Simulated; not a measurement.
All-electron atom: neutral livermorium in [Rn] 5f14 6d10 7s2 7p3.75 7d0.25 (fractional occupations, a model configuration). Method: scalar-relativistic Kohn-Sham, SCAN, spin-polarised, spherical densities, finite nucleus; open shells are filled with parallel spins first (spin-orbit coupling, left out, can overturn this in heavy ions); meta-GGA in the generalised Kohn-Sham scheme; Fermi nuclear charge, rms radius 6.12 fm (estimated from 0.836 A^(1/3) + 0.57 fm); computed with a radial shooting solver on a logarithmic mesh with Libxc functionals.

X-ray form factor f0, the Fourier transform of the density (f0(0) = 116):

sin(theta)/lambda (1/angstrom)  f0 (electrons)
0.05                                   114.137
0.1                                    109.996
0.15                                   104.671
0.2                                     99.121
0.25                                    93.748
0.3                                     88.670
0.4                                     79.496
0.5                                     71.648
0.6                                     65.004
0.8                                     54.494
1                                       46.602
1.25                                    39.323
1.5                                     34.019
2                                       26.284

Timing: the calculation behind this took 0.7 s on one thread (processor not recorded).
